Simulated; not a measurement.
One composition, many first guesses: [B5]−. Multiplicity 1 throughout.

Method: B3LYP (VWN5)-D3(BJ)/def2-TZVPD, restricted.

```
                 start               first stationary point                                                                                                 final structure  point group  ΔE (kcal/mol)
-  -------------------  -----------------------------------  --------------------------------------------------------------------------------------------------------------  -----------  -------------
A            trapezoid                              minimum  network as at the start; planar, 7 bonds (2 B with 2 neighbours, 2 B with 3 neighbours, 1 B with 4 neighbours)          C2v            0.0
B         zigzag chain                              minimum                                                               network as at the start; a linear chain B–B–B–B–B          D∞h           78.0
C  centred tetrahedron                              minimum               network as at the start; three-dimensional, 4 bonds (4 B with 1 neighbour, 1 B with 4 neighbours)           Td          130.9
D   trigonal bipyramid   saddle of order 4 (D3h; mode on B)                       three-dimensional, 7 bonds (1 B with 2 neighbours, 4 B with 3 neighbours) B1=[B-]2B3B1B32          C2v           71.2
E         linear chain                              minimum                                                               network as at the start; a linear chain B–B–B–B–B          D∞h           78.0
F          planar ring                              minimum                           planar, 7 bonds (2 B with 2 neighbours, 2 B with 3 neighbours, 1 B with 4 neighbours)          C2v            0.0
G       square pyramid  first-order saddle (C4v; mode on B)                       three-dimensional, 7 bonds (1 B with 2 neighbours, 4 B with 3 neighbours) B1=[B-]2B3B1B32          C2v           71.2
```

A symmetric start tends to keep its symmetry and may stop on a saddle point; such points were followed down their imaginary modes. ΔE is the electronic energy of the final structure above the lowest one found. Bonds are judged by distance (1.2 times the sum of covalent radii, 1.32 for bridging hydrogen, 1.5 where pieces are held stiffly; atoms across a flat four-ring of two O, N, S or halogen bridges, and doubly bridged s-block atoms, are not joined). A few starts can't show that the lowest structure is among them.
The multiplicity was held at 1; other spin states were not compared, and one may lie lower.
